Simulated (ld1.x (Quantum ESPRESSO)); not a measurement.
# Pseudopotential generation for Bi (Z = 83): RRKJ, PBEsol, scalar-relativistic.

Input for ld1.x (Quantum ESPRESSO) 7.5:

```
&input
   title='Bi', zed=83., rel=1, dft='PBESOL', iswitch=3,
   config='[Xe] 4f14 5d10 6s2 6p2.5',
   nld=3, rlderiv=2.25, eminld=-4.0, emaxld=5.0, deld=0.02
 /
 &inputp
   pseudotype=2, tm=.false., rho0=0.01, lloc=2,
   nlcc=.true., new_core_ps=.true., rcore=0.65,
   file_pseudopw='Bi.UPF', file_wfcaegen='ae.wfc', file_wfcncgen='nc.wfc', file_beta='beta', file_chi='chi'
 /
3
6S  1  0   2.00   0.00  1.75  1.75  0.0
6P  2  1   2.50   0.00  2.05  2.05  0.0
5D  3  2  10.00   0.00  1.20  1.20  0.0
 &test
   configts(1)='5d10 6s2 6p2.5'
 /
```

Command:

```bash
ld1.x < Bi.in > Bi.out
```

Resulting log (shortened: banner, matrices, multipoles, cross overlaps and the repeated all-electron block are left out):

```
Program LD1 v.7.5
     --------------------------- All-electron run ----------------------------

     Bi
     scalar relativistic calculation

     atomic number is 83.00
     dft =PBESOL   lsd =0 sic =0 latt =0  beta=0.20 tr2=1.0E-14
     Exchange-correlation= PBESOL
                           (   1   4  10   8   0   0   0)
     mesh =1283 r(mesh) = 100.09897 a.u. xmin = -7.00 dx = 0.01250
     1 Ry =  13.60569312 eV, c = 137.03599908

     n l     nl                  e(Ry)          e(Ha)          e(eV)
     1 0     1S 1( 2.00)     -6663.5203     -3331.7602    -90661.8129
     2 0     2S 1( 2.00)     -1197.4987      -598.7494    -16292.8000
     2 1     2P 1( 6.00)     -1024.2805      -512.1403    -13936.0462
     3 0     3S 1( 2.00)      -289.2656      -144.6328     -3935.6590
     3 1     3P 1( 6.00)      -239.7952      -119.8976     -3262.5805
     4 0     4S 1( 2.00)       -66.5880       -33.2940      -905.9765
     4 1     4P 1( 6.00)       -50.3826       -25.1913      -685.4896
     3 2     3D 1(10.00)      -190.1573       -95.0787     -2587.2220
     5 0     5S 1( 2.00)       -11.8850        -5.9425      -161.7030
     5 1     5P 1( 6.00)        -7.3293        -3.6647       -99.7206
     4 2     4D 1(10.00)       -31.8816       -15.9408      -433.7716
     4 3     4F 1(14.00)       -11.5051        -5.7525      -156.5346
     5 2     5D 1(10.00)        -2.2744        -1.1372       -30.9445
     6 0     6S 1( 2.00)        -1.3391        -0.6695       -18.2190
     6 1     6P 1( 2.50)        -0.5813        -0.2907        -7.9091

     final scf error:  6.9E-15 reached in  23 iterations

     Etot =  -43049.913437 Ry,  -21524.956718 Ha, -585723.911193 eV

     Ekin =   48846.816196 Ry,   24423.408098 Ha,  664594.791198 eV
     Encl = -107619.390915 Ry,  -53809.695458 Ha,-1464236.406876 eV
     Eh   =   16500.178642 Ry,    8250.089321 Ha,  224496.367075 eV
     Exc  =    -777.517359 Ry,    -388.758680 Ha,  -10578.662590 eV

     normalization and overlap integrals

     s(1S/1S) =  1.000000  <r> =   0.0158  <r2> =    0.0003  r(max) =   0.0096
     s(2S/2S) =  1.000000  <r> =   0.0665  <r2> =    0.0052  r(max) =   0.0561
     s(2P/2P) =  1.000000  <r> =   0.0606  <r2> =    0.0045  r(max) =   0.0471
     s(3S/3S) =  1.000000  <r> =   0.1716  <r2> =    0.0337  r(max) =   0.1582
     s(3P/3P) =  1.000000  <r> =   0.1738  <r2> =    0.0350  r(max) =   0.1582
     s(4S/4S) =  1.000000  <r> =   0.3771  <r2> =    0.1604  r(max) =   0.3565
     s(4P/4P) =  1.000000  <r> =   0.4027  <r2> =    0.1842  r(max) =   0.3748
     s(3D/3D) =  1.000000  <r> =   0.1575  <r2> =    0.0290  r(max) =   0.1295
     s(5S/5S) =  1.000000  <r> =   0.8305  <r2> =    0.7725  r(max) =   0.7739
     s(5P/5P) =  1.000000  <r> =   0.9480  <r2> =    1.0128  r(max) =   0.8553
     s(4D/4D) =  1.000000  <r> =   0.4226  <r2> =    0.2060  r(max) =   0.3795
     s(4F/4F) =  1.000000  <r> =   0.4411  <r2> =    0.2322  r(max) =   0.3434
     s(5D/5D) =  1.000000  <r> =   1.2339  <r2> =    1.7630  r(max) =   1.0316
     s(6S/6S) =  1.000000  <r> =   2.1466  <r2> =    5.2037  r(max) =   1.8564
     s(6P/6P) =  1.000000  <r> =   2.9018  <r2> =    9.6463  r(max) =   2.4137

     ------------------------ End of All-electron run ------------------------

     --------------------- Generating NC pseudopotential ---------------------

      Generating local pot.: lloc=2, matching radius rcloc =   1.2000

      Computing core charge for nlcc:

       r > 0.66 : true rho core
      Core charge pseudized with two Bessel functions
      Integrated core pseudo-charge :  37.07

      Wfc   6S  rcut= 1.744  Estimated cut-off energy=       14.11 Ry
      Using 4 Bessel functions for this wfc, rho(0) = 0.010
      This function has    0 nodes for 0 < r <    1.744

      Wfc   6P  rcut= 2.026  Estimated cut-off energy=       41.49 Ry
      This function has    0 nodes for 0 < r <    2.026

     ------------------- End of pseudopotential generation -------------------

     Computing logarithmic derivative in   2.25337
     Computing logarithmic derivative in   2.25337
     Computing the partial wave expansion
     R is outside the sphere for l=    0 j= 0.00
     R is outside the sphere for l=    1 j= 0.00
       no projector for channel:   2

     ---------------------- Testing the pseudopotential ----------------------

     Bi
     scalar relativistic calculation

     atomic number is 83.00   valence charge is 15.00
     dft =PBESOL   lsd =0 sic =0 latt =0  beta=0.20 tr2=1.0E-14
     mesh =1283 r(mesh) = 100.09897 xmin = -7.00 dx = 0.01250

     n l     nl             e AE (Ry)        e PS (Ry)    De AE-PS (Ry)
     3 2     5D   1(10.00)       -2.27438       -2.27439        0.00001
     1 0     6S   1( 2.00)       -1.33907       -1.33908        0.00001
     2 1     6P   1( 2.50)       -0.58131       -0.58131        0.00000

     eps = 7.7E-16  iter = 30

     Etot =  -43049.913437 Ry,  -21524.956718 Ha, -585723.911193 eV
     Etotps =  -299.415225 Ry,    -149.707612 Ha,   -4073.751666 eV

     Ekin =      79.434606 Ry,      39.717303 Ha,    1080.762875 eV
     Encl =    -321.495246 Ry,    -160.747623 Ha,   -4374.165664 eV
     Ehrt =     118.710989 Ry,      59.355495 Ha,    1615.145290 eV
     Ecxc =    -179.614779 Ry,     -89.807390 Ha,   -2443.783569 eV
     (Ecc =    -156.747144 Ry,     -78.373572 Ha,   -2132.653541 eV)
     Epseu=       3.549206 Ry,       1.774603 Ha,      48.289402 eV

     ---------------------- End of pseudopotential test ----------------------
```

Note: ghost states, extra bound levels that the all-electron valence spectrum of the same l lacks: s at -88.6 eV, p at -24.0 eV. A true bound ghost makes a file unfit for plane-wave use.

Generation and configuration tests took about 2.1 s on one core of a shared server CPU.

Transferability test of the new file with ld1.x, input:

```
&input
   title='Bi', zed=83., rel=1, dft='PBESOL', iswitch=2,
   config='[Xe] 4f14 5d10 6s2 6p2.5'
 /
 &test
   file_pseudo='Bi.UPF', nconf=8,
   configts(1)='5d10 6s2 6p2.5',
   configts(2)='5d10 6s2 6p3',
   configts(3)='5d10 6s2 6p2',
   configts(4)='5d10 6s2 6p1',
   configts(5)='5d10 6s1 6p0',
   configts(6)='5d9 6s2 6p3',
   configts(7)='5d10 6s1 6p4',
   configts(8)='5d10 6s1 6p3'
 /
```

```bash
ld1.x < Bi.test.in > Bi.test.out
```

Pseudopotential blocks of its output, shortened (energy terms left out; the distinct warnings before each block abridged to one line each):

```
     ---------------------- Testing the pseudopotential ----------------------

     n l     nl             e AE (Ry)        e PS (Ry)    De AE-PS (Ry)
     3 2     5D   1(10.00)       -2.27438       -2.27439        0.00001
     1 0     6S   1( 2.00)       -1.33907       -1.33908        0.00001
     2 1     6P   1( 2.50)       -0.58131       -0.58131        0.00000

     eps = 8.8E-15  iter =  9

     Etot =  -43049.913437 Ry,  -21524.956718 Ha, -585723.911193 eV
     Etotps =  -299.415227 Ry,    -149.707614 Ha,   -4073.751698 eV

     ---------------------- End of pseudopotential test ----------------------

          ---------------------- Testing the pseudopotential ----------------------

     n l     nl             e AE (Ry)        e PS (Ry)    De AE-PS (Ry)
     3 2     5D   1(10.00)       -1.98891       -1.98875       -0.00015
     1 0     6S   1( 2.00)       -1.06829       -1.06792       -0.00036
     2 1     6P   1( 3.00)       -0.33788       -0.33765       -0.00023

     eps = 6.9E-15  iter = 13

     Etot =  -43050.142242 Ry,  -21525.071121 Ha, -585727.024246 eV
     Etotps =  -299.644072 Ry,    -149.822036 Ha,   -4076.865293 eV
     dEtot_ae =      -0.228805 Ry
     dEtot_ps =      -0.228845 Ry,   Delta E=       0.000040 Ry

     ---------------------- End of pseudopotential test ----------------------

          ---------------------- Testing the pseudopotential ----------------------

     n l     nl             e AE (Ry)        e PS (Ry)    De AE-PS (Ry)
     3 2     5D   1(10.00)       -2.58642       -2.58608       -0.00034
     1 0     6S   1( 2.00)       -1.63122       -1.63163        0.00041
     2 1     6P   1( 2.00)       -0.84393       -0.84421        0.00028

     eps = 2.9E-15  iter = 14

     Etot =  -43049.558003 Ry,  -21524.779002 Ha, -585719.075275 eV
     Etotps =  -299.059561 Ry,    -149.529781 Ha,   -4068.912613 eV
     dEtot_ae =       0.355433 Ry
     dEtot_ps =       0.355666 Ry,   Delta E=      -0.000233 Ry

     ---------------------- End of pseudopotential test ----------------------

          ---------------------- Testing the pseudopotential ----------------------

     n l     nl             e AE (Ry)        e PS (Ry)    De AE-PS (Ry)
     3 2     5D   1(10.00)       -3.27427       -3.27065       -0.00362
     1 0     6S   1( 2.00)       -2.26423       -2.26513        0.00090
     2 1     6P   1( 1.00)       -1.41348       -1.41405        0.00057

     eps = 2.3E-15  iter =  9

     Etot =  -43048.434196 Ry,  -21524.217098 Ha, -585703.785100 eV
     Etotps =  -297.934732 Ry,    -148.967366 Ha,   -4053.608530 eV
     dEtot_ae =       1.479241 Ry
     dEtot_ps =       1.480496 Ry,   Delta E=      -0.001255 Ry

     ---------------------- End of pseudopotential test ----------------------

          Warning: n=2, l=1 expected 0 nodes, found 1
     ---------------------- Testing the pseudopotential ----------------------

     n l     nl             e AE (Ry)        e PS (Ry)    De AE-PS (Ry)
     3 2     5D   1(10.00)       -4.96013       -4.94418       -0.01595  !
     1 0     6S   1( 1.00)       -3.74638       -3.74813        0.00176
     2 1     6P   1( 0.00)       -2.74699       -2.74699        0.00000

     eps = 5.7E-15  iter =  7

     Etot =  -43043.374908 Ry,  -21521.687454 Ha, -585634.949970 eV
     Etotps =  -292.872061 Ry,    -146.436030 Ha,   -3984.727385 eV
     dEtot_ae =       6.538529 Ry
     dEtot_ps =       6.543166 Ry,   Delta E=      -0.004637 Ry

     ---------------------- End of pseudopotential test ----------------------

          BEWARE! Errors in PS-KS equations
     Warning: n=1, l=0 expected 0 nodes, found 2
     Warning: n=3, l=2 expected 0 nodes, found 1
     ---------------------- Testing the pseudopotential ----------------------

     n l     nl             e AE (Ry)        e PS (Ry)    De AE-PS (Ry)
     3 2     5D   1( 9.00)       -2.93266       -5.22855        2.29590  !
     1 0     6S   1( 2.00)       -1.79644       -3.87652        2.08008  !
     2 1     6P   1( 3.00)       -0.94550       -0.94550        0.00000

     eps = 5.3E-15  iter = 30

     Etot =  -43047.693862 Ry,  -21523.846931 Ha, -585693.712342 eV
     Etotps =  -294.435371 Ry,    -147.217685 Ha,   -4005.997300 eV
     dEtot_ae =       2.219575 Ry
     dEtot_ps =       4.979856 Ry,   Delta E=      -2.760282 Ry

     ---------------------- End of pseudopotential test ----------------------

          ---------------------- Testing the pseudopotential ----------------------

     n l     nl             e AE (Ry)        e PS (Ry)    De AE-PS (Ry)
     3 2     5D   1(10.00)       -2.10807       -2.11277        0.00471
     1 0     6S   1( 1.00)       -1.14399       -1.14525        0.00126
     2 1     6P   1( 4.00)       -0.38744       -0.38758        0.00014

     eps = 9.6E-15  iter = 13

     Etot =  -43049.398724 Ry,  -21524.699362 Ha, -585716.908164 eV
     Etotps =  -298.899973 Ry,    -149.449986 Ha,   -4066.741300 eV
     dEtot_ae =       0.514713 Ry
     dEtot_ps =       0.515255 Ry,   Delta E=      -0.000542 Ry

     ---------------------- End of pseudopotential test ----------------------

          ---------------------- Testing the pseudopotential ----------------------

     n l     nl             e AE (Ry)        e PS (Ry)    De AE-PS (Ry)
     3 2     5D   1(10.00)       -2.70887       -2.71377        0.00490
     1 0     6S   1( 1.00)       -1.71101       -1.71329        0.00228
     2 1     6P   1( 3.00)       -0.90230       -0.90295        0.00066

     eps = 6.5E-15  iter = 14

     Etot =  -43048.760069 Ry,  -21524.380034 Ha, -585708.218818 eV
     Etotps =  -298.260652 Ry,    -149.130326 Ha,   -4058.042903 eV
     dEtot_ae =       1.153368 Ry
     dEtot_ps =       1.154575 Ry,   Delta E=      -0.001207 Ry

     ---------------------- End of pseudopotential test ----------------------
```
